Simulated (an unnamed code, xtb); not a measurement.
Relative energy of two structures of C2H7GaS2

Structure X is `[CH3][Ga]([SH])[CH2]S`, a singlet and structure Y is a singlet given by its coordinates. Both are isolated molecules in the gas phase, relaxed with PBE0-D3(BJ)/def2-SVP; the shapes shown needn't be the lowest conformers.

X (Å):

```json
{"atom": "C", "x (Å)": "-0.5363", "y (Å)": "2.5065", "z (Å)": "-0.6875"}
{"atom": "C", "x (Å)": "1.3925", "y (Å)": "-0.4025", "z (Å)": "-0.6906"}
{"atom": "Ga", "x (Å)": "-0.0565", "y (Å)": "0.7466", "z (Å)": "-1.3954"}
{"atom": "S", "x (Å)": "-1.2488", "y (Å)": "-0.0318", "z (Å)": "-3.0950"}
{"atom": "S", "x (Å)": "2.4123", "y (Å)": "0.4027", "z (Å)": "0.5842"}
{"atom": "H", "x (Å)": "0.3494", "y (Å)": "3.0107", "z (Å)": "-0.2739"}
{"atom": "H", "x (Å)": "-0.9884", "y (Å)": "3.1405", "z (Å)": "-1.4633"}
{"atom": "H", "x (Å)": "-1.2723", "y (Å)": "2.3908", "z (Å)": "0.1247"}
{"atom": "H", "x (Å)": "-0.5928", "y (Å)": "-1.2097", "z (Å)": "-3.1807"}
{"atom": "H", "x (Å)": "1.0187", "y (Å)": "-1.3801", "z (Å)": "-0.3445"}
{"atom": "H", "x (Å)": "2.0851", "y (Å)": "-0.6164", "z (Å)": "-1.5213"}
{"atom": "H", "x (Å)": "1.4096", "y (Å)": "0.8025", "z (Å)": "1.3964"}
```

Y (Å):

```xyz
12

C    -0.7813    3.1133    0.8869
C    -0.6172    0.0388   -0.7172
Ga   -0.1784    1.2510    0.7740
S     0.8953    0.4303    2.5298
S    -2.3910   -0.2932   -0.3714
H    -1.2329    3.3158    1.8693
H    -1.5130    3.3593    0.1031
H     0.0825    3.7871    0.7717
H     1.1133   -0.7844    1.9813
H    -0.1198   -0.9372   -0.6234
H    -0.4787    0.3986   -1.7465
H    -2.8458    0.9579   -0.6050
```

Close contacts (Å): C1–Ga3 1.96, C2–Ga3 1.97, C2–S5 1.84, Ga3–S4 2.22, Ga3–S5 2.93, C1–H6 1.10, C1–H7 1.10, C1–H8 1.10, C2–H10 1.10, C2–H11 1.10, S4–H9 1.35, S5–H12 1.35.

Estimate which is lower in electronic energy at CCSD(T)/def2-SVP + ΔMP2/def2-TZVPP, and by roughly how much.

Too close to call at this level: CCSD(T)/def2-SVP + ΔMP2/def2-TZVPP gives E(Y) − E(X) = −0.94 kcal/mol.

How the difference moves with the method:

| level | geometry | E(Y) − E(X) (kcal/mol) | departure from the last row (kcal/mol) | job, with rough time for the two |
| --- | --- | --- | --- | --- |
| PBE0-D3(BJ)/def2-SVP | PBE0-D3(BJ)/def2-SVP | −0.81 | +0.13 | optimisation, 5.6 min |
| HF/def2-SVP | PBE0-D3(BJ)/def2-SVP | 0.00 | +0.94 | part of the CCSD(T) run |
| MP2/def2-SVP | PBE0-D3(BJ)/def2-SVP | −0.95 | −0.02 | part of the CCSD(T) run |
| CCSD(T)/def2-SVP | PBE0-D3(BJ)/def2-SVP | −0.99 | −0.06 | single point |
| CCSD(T)/def2-SVP + ΔMP2/def2-TZVPP | PBE0-D3(BJ)/def2-SVP | −0.94 |  | single point, 2.8 min |

The largest departure from CCSD(T)/def2-SVP + ΔMP2/def2-TZVPP is that of HF/def2-SVP, 0.94 kcal/mol. Levels run at GFN2-xTB geometries aren't shown. The last row adds to CCSD(T) the change of the MP2 difference between the two basis sets, here +0.06 kcal/mol.

With thermal terms from frequencies at re-optimised GFN2-xTB minima (ideal gas, soft modes damped towards free rotors, one conformer each, 298.15 K, 1 atm): the zero-point term adds +0.27 kcal/mol; ΔH is −0.78 and ΔG −0.49 kcal/mol.

The correlated steps freeze 21 core orbitals; the filled d shell of Ga is correlated, in a basis made for valence electrons. Programs: unnamed code, xtb 6.7.1; the last row on 2 threads of AMD EPYC (Zen 3) on a shared host.

Wall-clock times with 12 atoms in the input: unnamed code (10 runs), 1.4 s to 3.5 min each. They ran on 2 threads of AMD EPYC (Zen 3). The machines were shared, and the unnamed code was a development build.
